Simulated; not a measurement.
## What each rung costs, and what it gives

The pair of CO (SMILES [C-]#[O+], atoms 1–2) and CH$_{3}$I (SMILES CI, atoms 3–7), both closed shells, in one local arrangement (a lower one may exist), relaxed at PBE0-D4/def2-TZVP:

C1  (0.151, -0.065, -2.436)
O2  (-0.473, 0.064, -3.361)
C3  (0.284, -0.045, 1.214)
I4  (-1.745, 0.368, 0.719)
H5  (0.666, 0.806, 1.769)
H6  (0.298, -0.947, 1.817)
H7  (0.819, -0.182, 0.279)
(Å)

Interaction energies are counterpoise-corrected; the time is that of the whole pair.

Basis: as named in each row; cores frozen in the correlated methods. Filled d shells of the heavier atoms are correlated. Core potentials replace the inner electrons of the atoms past krypton. The def2 sets are not built for correlating such inner shells, so the correlated values are less sure here. B3LYP uses VWN-RPA correlation. Extrapolation: Hartree–Fock as exp(−7.88 √X), correlation as X^−2.97.

Times are rough, for one single point on 4 threads of a shared host (Intel Xeon Platinum 8488C).

The estimate by CCSD(T) at an estimated basis limit (MP2 extrapolated from triple and quadruple zeta, plus CCSD(T) − MP2 in triple zeta) is -0.059 eV.

```tsv
method	basis	time (s)	interaction energy (eV)	method less estimate
SPW92	def2-SVP	under 1	-0.128	-0.069
PBE-D4	def2-SVP	under 1	-0.089	-0.030
PBE0-D4	def2-SVP	under 1	-0.079	-0.020
PBE-D4	def2-TZVPPD	2	-0.084	-0.025
revPBE-D4	def2-TZVPPD	2	-0.065	-0.007
BLYP-D4	def2-TZVPPD	2	-0.064	-0.005
B3LYP-D4	def2-TZVPPD	2	-0.065	-0.006
PBE0-D4	def2-TZVPPD	2	-0.072	-0.014
wB97M-V	def2-SVP	2	-0.066	-0.008
HSE06-D4	def2-TZVPPD	2	-0.073	-0.014
r2SCAN-D4	def2-TZVPPD	3	-0.058	0.000
CCSD(T)	def2-SVP	3	-0.016	0.042
wB97X-V	def2-TZVPPD	5	-0.061	-0.002
B97M-V	def2-TZVPPD	6	-0.071	-0.012
B2PLYP	def2-TZVPPD	6	-0.025	0.034
wB97M-V	def2-TZVPPD	6	-0.061	-0.002
MP2	def2-QZVPPD	13	-0.064	-0.006
CCSD(T)	def2-TZVPPD	94	-0.045	0.013
```

T1 diagnostic: at most 0.020.
